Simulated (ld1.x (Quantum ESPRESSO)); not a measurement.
**PBE PAW dataset for gold (Au), scalar-relativistic all-electron reference.**

ld1.x (Quantum ESPRESSO) 7.5 was run on this input:

```
&input
   title='Au', zed=79., rel=1, dft='PBE', iswitch=3,
   config='[Xe] 4f14 5d10 6s0 6p0',
   nld=3, rlderiv=3.55, eminld=-3.0, emaxld=5.0, deld=0.02
 /
 &inputp
   pseudotype=3, lpaw=.true., tm=.true., lloc=-1, rcloc=1.30,
   nlcc=.true., new_core_ps=.true.,
   which_augfun='BG', rmatch_augfun=1.20,
   file_pseudopw='Au.UPF', file_wfcaegen='ae.wfc', file_wfcncgen='nc.wfc', file_beta='beta', file_chi='chi', file_wfcusgen='us.wfc'
 /
6
6S  1  0   0.00   0.00  1.35  1.65  0.0
6S  1  0   0.00  -0.50  1.35  1.65  0.0
6P  2  1   0.00   0.00  2.35  3.25  0.0
6P  2  1   0.00   0.05  2.35  3.25  0.0
5D  3  2  10.00   0.00  1.45  2.00  0.0
5D  3  2   0.00   1.40  1.45  2.00  0.0
 &test
   configts(1)='5d10 6s0 6p0'
 /
```

Command:

```bash
ld1.x < Au.in > Au.out
```

Resulting log (shortened: banner, matrices, multipoles, cross overlaps and the repeated all-electron block are left out):

```
Program LD1 v.7.5
     --------------------------- All-electron run ----------------------------

     Au
     scalar relativistic calculation

     atomic number is 79.00
     dft =PBE   lsd =0 sic =0 latt =0  beta=0.20 tr2=1.0E-14
     Exchange-correlation= PBE
                           (   1   4   3   4   0   0   0)
     mesh =1279 r(mesh) = 100.03820 a.u. xmin = -7.00 dx = 0.01250
     1 Ry =  13.60569312 eV, c = 137.03599908

     n l     nl                  e(Ry)          e(Ha)          e(eV)
     1 0     1S 1( 2.00)     -5938.4762     -2969.2381    -80797.0841
     2 0     2S 1( 2.00)     -1048.2641      -524.1321    -14262.3597
     2 1     2P 1( 6.00)      -906.1551      -453.0776    -12328.8683
     3 0     3S 1( 2.00)      -247.8907      -123.9453     -3372.7244
     3 1     3P 1( 6.00)      -206.6805      -103.3402     -2812.0311
     4 0     4S 1( 2.00)       -54.2918       -27.1459      -738.6775
     4 1     4P 1( 6.00)       -40.7820       -20.3910      -554.8674
     3 2     3D 1(10.00)      -162.7070       -81.3535     -2213.7418
     5 0     5S 1( 2.00)        -8.5903        -4.2952      -116.8776
     5 1     5P 1( 6.00)        -5.0231        -2.5116       -68.3434
     4 2     4D 1(10.00)       -24.5747       -12.2873      -334.3554
     4 3     4F 1(14.00)        -6.5842        -3.2921       -89.5821
     5 2     5D 1(10.00)        -1.1266        -0.5633       -15.3279
     6 0     6S 1( 0.00)        -0.9710        -0.4855       -13.2112
     6 1     6P 1( 0.00)        -0.4933        -0.2467        -6.7121

     final scf error:  2.7E-15 reached in  32 iterations

     Etot =  -38023.059216 Ry,  -19011.529608 Ha, -517330.075284 eV

     Ekin =   42555.037056 Ry,   21277.518528 Ha,  578990.775021 eV
     Encl =  -94577.452851 Ry,  -47288.726425 Ha,-1286791.799840 eV
     Eh   =   14723.534594 Ry,    7361.767297 Ha,  200323.893372 eV
     Exc  =    -724.178015 Ry,    -362.089007 Ha,   -9852.943837 eV

     normalization and overlap integrals

     s(1S/1S) =  1.000000  <r> =   0.0169  <r2> =    0.0004  r(max) =   0.0104
     s(2S/2S) =  1.000000  <r> =   0.0711  <r2> =    0.0060  r(max) =   0.0604
     s(2P/2P) =  1.000000  <r> =   0.0642  <r2> =    0.0050  r(max) =   0.0501
     s(3S/3S) =  1.000000  <r> =   0.1838  <r2> =    0.0386  r(max) =   0.1704
     s(3P/3P) =  1.000000  <r> =   0.1851  <r2> =    0.0397  r(max) =   0.1683
     s(4S/4S) =  1.000000  <r> =   0.4070  <r2> =    0.1869  r(max) =   0.3841
     s(4P/4P) =  1.000000  <r> =   0.4335  <r2> =    0.2136  r(max) =   0.4038
     s(3D/3D) =  1.000000  <r> =   0.1677  <r2> =    0.0329  r(max) =   0.1378
     s(5S/5S) =  1.000000  <r> =   0.9275  <r2> =    0.9654  r(max) =   0.8441
     s(5P/5P) =  1.000000  <r> =   1.0737  <r2> =    1.3049  r(max) =   0.9565
     s(4D/4D) =  1.000000  <r> =   0.4584  <r2> =    0.2428  r(max) =   0.4088
     s(4F/4F) =  1.000000  <r> =   0.4987  <r2> =    0.3016  r(max) =   0.3746
     s(5D/5D) =  1.000000  <r> =   1.5751  <r2> =    2.9590  r(max) =   1.2129
     s(6S/6S) =  1.000000  <r> =   2.6436  <r2> =    7.9325  r(max) =   2.2379
     s(6P/6P) =  1.000000  <r> =   3.6529  <r2> =   15.2447  r(max) =   3.0589

     ------------------------ End of All-electron run ------------------------

     --------------------- Generating PAW atomic setup --------------------

      Generating local potential from pseudized AE potential:
      Matching radius rcloc =   1.3000

      Local pseudo, rcloc= 1.291 Estimated cut-off energy=    15.00 Ry

      Computing core charge for nlcc:

       r > 1.02 : true rho core
      Core charge pseudized with two Bessel functions
      Integrated core pseudo-charge :  19.41
      Wfc-us  6S rcutus= 1.658  Estimated cut-off energy=    42.24 Ry
      Wfc-us  6S rcutus= 1.658  Estimated cut-off energy=    42.65 Ry
      Wfc-us  6P rcutus= 3.256  Estimated cut-off energy=     7.15 Ry
      Wfc-us  6P rcutus= 3.256  Estimated cut-off energy=     8.39 Ry
      Wfc-us  5D rcutus= 2.025  Estimated cut-off energy=    28.60 Ry
      Wfc-us  5D rcutus= 2.025  Estimated cut-off energy=    50.44 Ry

     Required augmentation: BG   radius:    1.200000
     Message from routine us2paw:
     WARNING: using Bloechl style augmentation functions is not a good idea, as analytical overlap are not implemented in pwscf: use BESSEL or GAUSS instead.
     Message from routine us2paw:
     WARNING: using Bloechl style augmentation functions is not a good idea, as analytical overlap are not implemented in pwscf: use BESSEL or GAUSS instead.
     Message from routine us2paw:
     WARNING: using Bloechl style augmentation functions is not a good idea, as analytical overlap are not implemented in pwscf: use BESSEL or GAUSS instead.
     Message from routine us2paw:
     WARNING: using Bloechl style augmentation functions is not a good idea, as analytical overlap are not implemented in pwscf: use BESSEL or GAUSS instead.
     [... 1 repeated lines left out ...]
     WARNING: using Bloechl style augmentation functions is not a good idea, as analytical overlap are not implemented in pwscf: use BESSEL or GAUSS instead.
     [... 1 repeated lines left out ...]
     WARNING: using Bloechl style augmentation functions is not a good idea, as analytical overlap are not implemented in pwscf: use BESSEL or GAUSS instead.
     [... 1 repeated lines left out ...]
     WARNING: using Bloechl style augmentation functions is not a good idea, as analytical overlap are not implemented in pwscf: use BESSEL or GAUSS instead.
     [... 1 repeated lines left out ...]
     WARNING: using Bloechl style augmentation functions is not a good idea, as analytical overlap are not implemented in pwscf: use BESSEL or GAUSS instead.
     [... 1 repeated lines left out ...]
     WARNING: using Bloechl style augmentation functions is not a good idea, as analytical overlap are not implemented in pwscf: use BESSEL or GAUSS instead.
     [... 1 repeated lines left out ...]
     WARNING: using Bloechl style augmentation functions is not a good idea, as analytical overlap are not implemented in pwscf: use BESSEL or GAUSS instead.
     [... 1 repeated lines left out ...]
     WARNING: using Bloechl style augmentation functions is not a good idea, as analytical overlap are not implemented in pwscf: use BESSEL or GAUSS instead.
     [... 1 repeated lines left out ...]
     WARNING: using Bloechl style augmentation functions is not a good idea, as analytical overlap are not implemented in pwscf: use BESSEL or GAUSS instead.
     [... 1 repeated lines left out ...]
     WARNING: using Bloechl style augmentation functions is not a good idea, as analytical overlap are not implemented in pwscf: use BESSEL or GAUSS instead.
     [... 1 repeated lines left out ...]
     WARNING: using Bloechl style augmentation functions is not a good idea, as analytical overlap are not implemented in pwscf: use BESSEL or GAUSS instead.
     [... 1 repeated lines left out ...]
     WARNING: using Bloechl style augmentation functions is not a good idea, as analytical overlap are not implemented in pwscf: use BESSEL or GAUSS instead.
     [... 1 repeated lines left out ...]
     WARNING: using Bloechl style augmentation functions is not a good idea, as analytical overlap are not implemented in pwscf: use BESSEL or GAUSS instead.
     [... 1 repeated lines left out ...]
     WARNING: using Bloechl style augmentation functions is not a good idea, as analytical overlap are not implemented in pwscf: use BESSEL or GAUSS instead.
     [... 1 repeated lines left out ...]
     WARNING: using Bloechl style augmentation functions is not a good idea, as analytical overlap are not implemented in pwscf: use BESSEL or GAUSS instead.
     [... 1 repeated lines left out ...]
     WARNING: using Bloechl style augmentation functions is not a good idea, as analytical overlap are not implemented in pwscf: use BESSEL or GAUSS instead.
     [... 1 repeated lines left out ...]
     WARNING: using Bloechl style augmentation functions is not a good idea, as analytical overlap are not implemented in pwscf: use BESSEL or GAUSS instead.
     [... 1 repeated lines left out ...]
     WARNING: using Bloechl style augmentation functions is not a good idea, as analytical overlap are not implemented in pwscf: use BESSEL or GAUSS instead.
     [... 1 repeated lines left out ...]
     WARNING: using Bloechl style augmentation functions is not a good idea, as analytical overlap are not implemented in pwscf: use BESSEL or GAUSS instead.
     [... 1 repeated lines left out ...]
     WARNING: using Bloechl style augmentation functions is not a good idea, as analytical overlap are not implemented in pwscf: use BESSEL or GAUSS instead.
     [... 1 repeated lines left out ...]
     WARNING: using Bloechl style augmentation functions is not a good idea, as analytical overlap are not implemented in pwscf: use BESSEL or GAUSS instead.
     [... 1 repeated lines left out ...]
     WARNING: using Bloechl style augmentation functions is not a good idea, as analytical overlap are not implemented in pwscf: use BESSEL or GAUSS instead.
     [... 1 repeated lines left out ...]
     WARNING: using Bloechl style augmentation functions is not a good idea, as analytical overlap are not implemented in pwscf: use BESSEL or GAUSS instead.
     Gaussians generated with zeta:    21.487088

     Estimated PAW energy = -774.209600 Ryd

     ------------------- End of pseudopotential generation -------------------

     Computing logarithmic derivative in   3.53185

       Warning: n=1, l=0 expected 0 nodes, found 1
       Setting wfc to zero for this iteration
       (This warning will only be printed once per wavefunction)

       Zero norm: self consistency problem; state:  2 (l=  0, j=0.0)
     Computing logarithmic derivative in   3.53185
     Computing the partial wave expansion
     R is outside the sphere for l=    0 j= 0.00
     R is outside the sphere for l=    0 j= 0.00
     R is outside the sphere for l=    1 j= 0.00
     R is outside the sphere for l=    1 j= 0.00
     R is outside the sphere for l=    2 j= 0.00
     R is outside the sphere for l=    2 j= 0.00

     ---------------------- Testing the pseudopotential ----------------------

     Au
     scalar relativistic calculation

     atomic number is 79.00   valence charge is 11.00
     dft = SLA  PW   PBX  PBC   lsd =0 sic =0 latt =0  beta=0.20 tr2=1.0E-14
     mesh =1279 r(mesh) = 100.03820 xmin = -7.00 dx = 0.01250

     n l     nl             e AE (Ry)        e PS (Ry)    De AE-PS (Ry)
     3 2     5D   1(10.00)       -1.12658       -1.12659        0.00000
     1 0     6S   1( 0.00)       -0.97100       -0.97100        0.00000
     2 1     6P   1( 0.00)       -0.49333       -0.49333        0.00000

     eps = 9.1E-15  iter =  4

     Etot =  -38023.059216 Ry,  -19011.529608 Ha, -517330.075284 eV
     Etotps =  -774.209616 Ry,    -387.104808 Ha,  -10533.658445 eV

     Ekin =     161.433786 Ry,      80.716893 Ha,    2196.418548 eV
     Encl =    -269.230314 Ry,    -134.615157 Ha,   -3663.065037 eV
     Ehrt =      57.764917 Ry,      28.882458 Ha,     785.931734 eV
     Ecxc =    -724.178004 Ry,    -362.089002 Ha,   -9852.943691 eV
     (Ecc =     -45.314566 Ry,     -22.657283 Ha,    -616.536074 eV)

     ---------------------- End of pseudopotential test ----------------------
```

Note: ghost state, extra bound levels that the all-electron valence spectrum of the same l lacks: p at -340.5 eV (s, d not tested). A true bound ghost makes a file unfit for plane-wave use. Its overlap operator is not positive definite in a basis up to 400 Ry (lowest eigenvalue s -0.01, d -0.68), so the file is unfit for use: the generalised eigenproblem breaks down once the basis is large enough, and its test numbers describe a broken file.

Generation and configuration tests took about 4 s on one core of a shared server CPU.

Transferability test of the new file with ld1.x, input:

```
&input
   title='Au', zed=79., rel=1, dft='PBE', iswitch=2,
   config='[Xe] 4f14 5d10 6s0 6p0'
 /
 &test
   file_pseudo='Au.UPF', nconf=8,
   configts(1)='5d10 6s0 6p0',
   configts(2)='5d10 6s1 6p0',
   configts(3)='5d9 6s0 6p0',
   configts(4)='5d8 6s0 6p0',
   configts(5)='5d9 6s1 6p1',
   configts(6)='5d10 6s0.5 6p0',
   configts(7)='5d9 6s2 6p0',
   configts(8)='5d9 6s1 6p0'
 /
```

```bash
ld1.x < Au.test.in > Au.test.out
```

Pseudopotential blocks of its output, shortened (energy terms left out; the distinct warnings before each block abridged to one line each):

```
     Warning: n=1, l=0 expected 0 nodes, found 1
     ---------------------- Testing the pseudopotential ----------------------

     n l     nl             e AE (Ry)        e PS (Ry)    De AE-PS (Ry)
     3 2     5D   1(10.00)       -1.12658       -1.12659        0.00000
     1 0     6S   1( 0.00)       -0.97100       -0.97100        0.00000
     2 1     6P   1( 0.00)       -0.49333       -0.49333        0.00000

     eps = 9.1E-15  iter =  4

     Etot =  -38023.059216 Ry,  -19011.529608 Ha, -517330.075284 eV
     Etotps =  -774.209616 Ry,    -387.104808 Ha,  -10533.658445 eV

     ---------------------- End of pseudopotential test ----------------------

          BEWARE! Errors in PS-KS equations
     ---------------------- Testing the pseudopotential ----------------------

     n l     nl             e AE (Ry)        e PS (Ry)    De AE-PS (Ry)
     3 2     5D   1(10.00)       -0.50544       -1.12659        0.62114  !
     1 0     6S   1( 1.00)       -0.42349       -0.42349        0.00000
     2 1     6P   1( 0.00)       -0.05661       -0.07341        0.01681  !

     eps = 2.6E-15  iter = 36

     Etot =  -38023.750736 Ry,  -19011.875368 Ha, -517339.483893 eV
     Etotps =  -774.633110 Ry,    -387.316555 Ha,  -10539.420379 eV
     dEtot_ae =      -0.691520 Ry
     dEtot_ps =      -0.423494 Ry,   Delta E=      -0.268026 Ry

     ---------------------- End of pseudopotential test ----------------------

          ---------------------- Testing the pseudopotential ----------------------

     n l     nl             e AE (Ry)        e PS (Ry)    De AE-PS (Ry)
     3 2     5D   1( 9.00)       -2.00902       -2.01414        0.00512  !
     1 0     6S   1( 0.00)       -1.67262       -1.67262        0.00000
     2 1     6P   1( 0.00)       -1.07406       -1.07228       -0.00178

     eps = 1.9E-16  iter = 12

     Etot =  -38021.500442 Ry,  -19010.750221 Ha, -517308.867094 eV
     Etotps =  -772.648537 Ry,    -386.324268 Ha,  -10512.418883 eV
     dEtot_ae =       1.558773 Ry
     dEtot_ps =       1.561079 Ry,   Delta E=      -0.002306 Ry

     ---------------------- End of pseudopotential test ----------------------

          ---------------------- Testing the pseudopotential ----------------------

     n l     nl             e AE (Ry)        e PS (Ry)    De AE-PS (Ry)
     3 2     5D   1( 8.00)       -2.98610       -3.00325        0.01715  !
     1 0     6S   1( 0.00)       -2.44533       -2.44533        0.00000
     2 1     6P   1( 0.00)       -1.73688       -1.73426       -0.00263

     eps = 1.4E-15  iter = 20

     Etot =  -38019.010518 Ry,  -19009.505259 Ha, -517274.989951 eV
     Etotps =  -770.147581 Ry,    -385.073790 Ha,  -10478.391642 eV
     dEtot_ae =       4.048697 Ry
     dEtot_ps =       4.062035 Ry,   Delta E=      -0.013338 Ry

     ---------------------- End of pseudopotential test ----------------------

          BEWARE! Errors in PS-KS equations
     ---------------------- Testing the pseudopotential ----------------------

     n l     nl             e AE (Ry)        e PS (Ry)    De AE-PS (Ry)
     3 2     5D   1( 9.00)       -0.80785       -1.42730        0.61946  !
     1 0     6S   1( 1.00)       -0.59863       -0.59863        0.00000
     2 1     6P   1( 1.00)       -0.15364       -0.60937        0.45573  !

     eps = 1.0E-15  iter = 36

     Etot =  -38023.199732 Ry,  -19011.599866 Ha, -517331.987110 eV
     Etotps =  -774.084957 Ry,    -387.042478 Ha,  -10531.962372 eV
     dEtot_ae =      -0.140517 Ry
     dEtot_ps =       0.124659 Ry,   Delta E=      -0.265176 Ry

     ---------------------- End of pseudopotential test ----------------------

          BEWARE! Errors in PS-KS equations
     Warning: n=3, l=2 expected 0 nodes, found 1
     ---------------------- Testing the pseudopotential ----------------------

     n l     nl             e AE (Ry)        e PS (Ry)    De AE-PS (Ry)
     3 2     5D   1(10.00)       -0.80563       -1.12659        0.32096  !
     1 0     6S   1( 0.50)       -0.68907       -0.68907        0.00000
     2 1     6P   1( 0.00)       -0.26240       -0.34112        0.07872  !

     eps = 2.5E-15  iter = 39

     Etot =  -38023.473458 Ry,  -19011.736729 Ha, -517335.711335 eV
     Etotps =  -774.554149 Ry,    -387.277075 Ha,  -10538.346060 eV
     dEtot_ae =      -0.414242 Ry
     dEtot_ps =      -0.344533 Ry,   Delta E=      -0.069709 Ry

     ---------------------- End of pseudopotential test ----------------------

          BEWARE! Errors in PS-KS equations
     Warning: n=2, l=1 expected 0 nodes, found 1
     ---------------------- Testing the pseudopotential ----------------------

     n l     nl             e AE (Ry)        e PS (Ry)    De AE-PS (Ry)
     3 2     5D   1( 9.00)       -0.65775       -2.01414        1.35639  !
     1 0     6S   1( 2.00)       -0.48970       -0.48970        0.00000
     2 1     6P   1( 0.00)       -0.08110       -0.08110        0.00000

     eps = 5.3E-15  iter = 37

     Etot =  -38023.626286 Ry,  -19011.813143 Ha, -517337.790677 eV
     Etotps =  -773.627932 Ry,    -386.813966 Ha,  -10525.744228 eV
     dEtot_ae =      -0.567071 Ry
     dEtot_ps =       0.581684 Ry,   Delta E=      -1.148755 Ry

     ---------------------- End of pseudopotential test ----------------------

          BEWARE! Errors in PS-KS equations
     ---------------------- Testing the pseudopotential ----------------------

     n l     nl             e AE (Ry)        e PS (Ry)    De AE-PS (Ry)
     3 2     5D   1( 9.00)       -1.29887       -2.01414        0.71527  !
     1 0     6S   1( 1.00)       -1.05448       -1.05448        0.00000
     2 1     6P   1( 0.00)       -0.54241       -0.70513        0.16272  !

     eps = 3.1E-15  iter = 16

     Etot =  -38022.859664 Ry,  -19011.429832 Ha, -517327.360245 eV
     Etotps =  -773.703014 Ry,    -386.851507 Ha,  -10526.765781 eV
     dEtot_ae =       0.199552 Ry
     dEtot_ps =       0.506601 Ry,   Delta E=      -0.307050 Ry

     ---------------------- End of pseudopotential test ----------------------
```
